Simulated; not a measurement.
C$_{2}$H$_{8}$O$_{2}$Si, SMILES `C[SiH2]C(O)O`, relaxed with RKS PBE0-D4/def2-TZVP from a PBE-D4/def2-SVP geometry. The force threshold is 0.005 eV/Å; the program also tests the step.

Total charge 0; spin multiplicity 1.

Start:

```xyz
13

C    -1.767   -0.879   -0.116
Si   -0.253   -0.076   -0.908
C     0.809    0.741    0.478
O     1.904    1.377   -0.145
O     1.213   -0.228    1.440
H    -2.329   -1.495   -0.846
H    -1.447   -1.527    0.725
H    -2.458   -0.111    0.287
H    -0.643    0.923   -1.965
H     0.630   -1.132   -1.529
H     0.194    1.461    1.073
H     2.407    1.840    0.554
H     1.740   -0.893    0.952
```

```tsv
step	energy (eV)	largest force (eV/Å)	largest move (Å)
1	-14168.7637	0.696	0.000
2	-14168.8107	0.203	0.029
3	-14168.8160	0.072	0.018
4	-14168.8164	0.022	0.011
5	-14168.8166	0.014	0.017
6	-14168.8167	0.010	0.008
7	-14168.8167	0.008	0.011
8	-14168.8168	0.004	0.004
```

End:

```xyz
13

C    -1.771   -0.861   -0.121
Si   -0.245   -0.106   -0.888
C     0.804    0.723    0.476
O     1.860    1.411   -0.139
O     1.268   -0.224    1.416
H    -2.344   -1.426   -0.859
H    -1.492   -1.539    0.689
H    -2.423   -0.088    0.293
H    -0.606    0.880   -1.942
H     0.621   -1.166   -1.483
H     0.188    1.406    1.077
H     2.358    1.872    0.545
H     1.783   -0.883    0.937
```

Hardware: 4 threads of an Intel Xeon Platinum 8488C on a shared host. Wall time 22 s, peak host memory 0.57 GiB.
